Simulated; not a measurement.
C4H12AlP, a doped cluster cut from the lattice of diamond (Al and P 2.5 A apart), 18 atoms. Hardware: 4 threads of Arm Neoverse V2 on a shared host.

Correlated methods freeze 14 core orbitals.

Q: How many basis functions does each of these runs have, and roughly what does it cost? PBE0-D4/def2-SVP, charge 0 singlet, energy, from earlier orbitals; LC-ωPBE/def2-TZVP, charge 0 singlet, energy, from earlier orbitals; HF/6-31G, charge 0 singlet, energy; PBE-D4/def2-TZVP, charge 0 triplet at the geometry of the charge 0 singlet, energy, from earlier orbitals; BHLYP-D4/def2-TZVP, charge 0 singlet, energy, from earlier orbitals; PBE-D4/def2-TZVPD, charge 0 singlet, energy, from earlier orbitals; CCSD(T)/def2-SVP, charge 0 singlet, energy, from earlier orbitals; PBE-D4/def2-SVP, charge 0 singlet, relaxation, 11 steps; PBE0-D4/def2-TZVP, charge 0 singlet, energy, from earlier orbitals; PBE-D4/def2-TZVP, charge 1 doublet at the geometry of the charge 0 singlet, energy, from earlier orbitals; B3LYP-D4/6-31G, charge 0 singlet, energy; PBE0-D4/def2-TZVPD, charge 0 singlet, energy, from earlier orbitals.

A: Other jobs shared the machine, so times can vary by a factor of up to 3. A dash marks memory too small to be measured apart from the calling script's.

```csv
run,functions,fitting or Cholesky vectors,wall time,peak host memory (GiB)
"HF/6-31G, charge 0 singlet, energy",86,1170,0.45 s,–
"B3LYP-D4/6-31G, charge 0 singlet, energy",86,1170,1.4 s,–
"PBE0-D4/def2-SVP, charge 0 singlet, energy, from earlier orbitals",152,1766,2.2 s,–
"LC-ωPBE/def2-TZVP, charge 0 singlet, energy, from earlier orbitals",270,1777,4 s,0.68
"PBE0-D4/def2-TZVP, charge 0 singlet, energy, from earlier orbitals",270,1809,4.7 s,0.9
"BHLYP-D4/def2-TZVP, charge 0 singlet, energy, from earlier orbitals",270,2021,4.8 s,0.95
"PBE-D4/def2-TZVPD, charge 0 singlet, energy, from earlier orbitals",342,1847,5.5 s,0.64
"PBE0-D4/def2-TZVPD, charge 0 singlet, energy, from earlier orbitals",342,1894,7.5 s,1.1
"PBE-D4/def2-TZVP, charge 1 doublet at the geometry of the charge 0 singlet, energy, from earlier orbitals",270,1777,9 s,–
"PBE-D4/def2-TZVP, charge 0 triplet at the geometry of the charge 0 singlet, energy, from earlier orbitals",270,1777,10 s,–
"PBE-D4/def2-SVP, charge 0 singlet, relaxation, 11 steps",152,1728,16 s,–
"CCSD(T)/def2-SVP, charge 0 singlet, energy, from earlier orbitals",152,1532,24 s,1.3
```
